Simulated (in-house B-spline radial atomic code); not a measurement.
Successive ionisation energies of radium; each step leads to the configuration of the next row (after the last: [Kr] 4d10 4f5). NIST's values go from ground level to ground level; the uncertainty of those that are theory runs from under 0.1 % in few-electron ions to several per cent in heavy many-electron ones. Computed with a B-spline radial code for spherical atoms: non-relativistic Hartree-Fock, average of the configuration, point nuclei.

This level leaves out relativity, spin-orbit splitting included, which matters for heavy ions.

| ion | configuration | ionisation energy (eV) | tabulated value (eV) | computed minus tabulated (eV) | highest orbital | largest mean radius (bohr) |
| --- | --- | --- | --- | --- | --- | --- |
| Ra31+ | [Kr] 4d10 4f11 | 1221.1 | 1180 | 41.1 | 4f | 0.3774 |
| Ra32+ | [Kr] 4d10 4f10 | 1282.6 | 1250 | 32.6 | 4f | 0.37568 |
| Ra33+ | [Kr] 4d10 4f9 | ? | ? | ? | ? | ? |
| Ra34+ | [Kr] 4d10 4f8 | 1409.0 | 1390 | 19.0 | 4f | 0.37219 |
| Ra35+ | [Kr] 4d10 4f7 | ? | ? | ? | ? | ? |
| Ra36+ | [Kr] 4d10 4f6 | 1539.6 | 1530 | 9.6 | 4f | 0.36867 |

**Question.** Fill in the row of Ra33+.

**Answer.** ionisation energy (eV): 1345.3; tabulated value (eV): 1320; computed minus tabulated (eV): 25.3; highest orbital: 4f; largest mean radius (bohr): 0.37394.

**Question.** Fill in the row of Ra35+.

**Answer.** ionisation energy (eV): 1473.8; tabulated value (eV): 1460; computed minus tabulated (eV): 13.8; highest orbital: 4f; largest mean radius (bohr): 0.37043.

Timing: 7 timed runs behind this took 0.05 to 0.18 s of wall time each (median 0.08 s), on one thread (processor not recorded).
